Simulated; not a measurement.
CH3ClSi, SMILES `[SiH3][C]Cl` (charge 0, multiplicity 1).

Cartesian coordinates (Å):
SMILES: [SiH3][C]Cl
```xyz
6

Si    -0.5502     0.0176     0.0358
C      1.1908    -0.7223     0.2105
Cl     2.4039     0.3028    -0.3173
H     -1.2773    -0.9647    -0.8115
H     -1.0998    -0.0227     1.4172
H     -0.6675     1.3892    -0.5346
```
Charge 0, spin multiplicity 1.

**Question.** Give the natural occupations of the active orbitals, the CASSCF energy and the corrected energy for frozen-core fic-MRCISD+Q@CASSCF(6e,6o)/cc-pVTZ // PBE0-D3(BJ)/def2-TZVP.

**Answer.** 
| Item | Value |
|---|---|
| natural occupations | 1.98, 1.97, 1.92, 0.08, 0.03, 0.02 |
| CASSCF energy | -788.0193 Ha |
| corrected energy | -788.4677 Ha |
| weight of the reference | 0.874 |
